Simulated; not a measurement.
Input (LC-wPBE/def2-TZVPD):

Input:
```yaml
crystal:
  periodic: [false, false, false]
  atoms:
    - {symbol: C, position_ang: [2.57752244, 0.63598928, -0.54524927]}
    - {symbol: C, position_ang: [1.38588722, -0.20121660, -0.09093055]}
    - {symbol: C, position_ang: [0.06851117, 0.55041933, -0.21313557]}
    - {symbol: C, position_ang: [-1.14645441, -0.24911581, 0.22994921]}
    - {symbol: O, position_ang: [-1.04735876, -1.40345421, 0.64788357]}
    - {symbol: C, position_ang: [-2.43159908, 0.38528533, 0.14753693]}
    - {symbol: H, position_ang: [2.67304346, 1.54724908, 0.05063312]}
    - {symbol: H, position_ang: [2.47653898, 0.93586628, -1.59141878]}
    - {symbol: H, position_ang: [3.51047548, 0.07830830, -0.44925529]}
    - {symbol: H, position_ang: [1.32669209, -1.12191572, -0.67527133]}
    - {symbol: H, position_ang: [1.52062782, -0.51852506, 0.94531527]}
    - {symbol: H, position_ang: [-0.09646643, 0.87234951, -1.24834479]}
    - {symbol: H, position_ang: [0.09764804, 1.47629630, 0.37373550]}
    - {symbol: H, position_ang: [-2.54621660, 1.39818871, -0.21587963]}
    - {symbol: H, position_ang: [-3.30667675, -0.16835281, 0.45839282]}
basis:
  gaussian:
    orbitals: def2-TZVPD
hamiltonian:
  xc: {name: LC-wPBE}
magnetization: {spin_polarized: true, initial_magnetization: 1}
output: {forces: true}
```

Output:

```
Functional definition: LC-wPBE
integrals: 0.33 GiB planned
1513 factors; their error is unknown
integrals: 0.38 GiB planned
749 factors; integrals over basis functions are off by at most 3.9e-5 eV
0.46 GiB of the device are held for the grids
2.06 GiB of device memory are held for the factors and their scratch space
mean field: 2.32 GiB planned
mean field evaluation 1: about -7369.2491 eV, gradient 4.0e1 eV
mean field evaluation 2: about -7370.0682 eV, gradient 4.1e1 eV
mean field evaluation 4: about -7375.7658 eV, gradient 2.2e0 eV
mean field evaluation 8: about -7375.8142 eV, gradient 1.5e-1 eV
mean field evaluation 16: about -7375.7463 eV, gradient 1.7e-3 eV
mean field -7375.74630723 eV, -271.0536773303 hartree, gradient 6.6e-5 eV, S^2 0.771553; 0 other end points of the search recorded, 0 dependent functions left out
the calculation of the forces begins
reference -7375.74630724 eV, -271.0536773306 hartree; 24, 23 occupied and 282, 283 virtual orbitals, 1513 factors
Total energy: -7375.74630724 eV, -271.0536773306 hartree
Atom 0 at     2.577522     0.635989    -0.545249 Å, force    -0.173590    -0.072144     0.047635 eV/Å
Atom 1 at     1.385887    -0.201217    -0.090931 Å, force    -0.026875     0.151393    -0.053152 eV/Å
Atom 2 at     0.068511     0.550419    -0.213136 Å, force     0.022794    -0.138494     0.048837 eV/Å
Atom 3 at    -1.146454    -0.249116     0.229949 Å, force     0.368176    -0.544902     0.158823 eV/Å
Atom 4 at    -1.047359    -1.403454     0.647884 Å, force    -0.066976     0.688095    -0.248182 eV/Å
Atom 5 at    -2.431599     0.385285     0.147537 Å, force    -0.067829     0.015384     0.002389 eV/Å
Atom 6 at     2.673043     1.547249     0.050633 Å, force    -0.007922    -0.024917    -0.007262 eV/Å
Atom 7 at     2.476539     0.935866    -1.591419 Å, force    -0.004292    -0.013623     0.023073 eV/Å
Atom 8 at     3.510475     0.078308    -0.449255 Å, force    -0.028300     0.003016     0.002264 eV/Å
Atom 9 at     1.326692    -1.121916    -0.675271 Å, force    -0.003766     0.016171     0.003508 eV/Å
Atom 10 at     1.520628    -0.518525     0.945315 Å, force    -0.005651     0.010308    -0.012240 eV/Å
Atom 11 at    -0.096466     0.872350    -1.248345 Å, force    -0.012580    -0.034817     0.031931 eV/Å
Atom 12 at     0.097648     1.476296     0.373735 Å, force    -0.016205    -0.046096     0.001639 eV/Å
Atom 13 at    -2.546217     1.398189    -0.215880 Å, force     0.026040     0.021263    -0.011033 eV/Å
Atom 14 at    -3.306677    -0.168353     0.458393 Å, force    -0.003024    -0.030637     0.011769 eV/Å
Dipole moment:    -0.073521     0.581571    -0.207737 e Å
```

It need not be the lowest isomer of its formula.
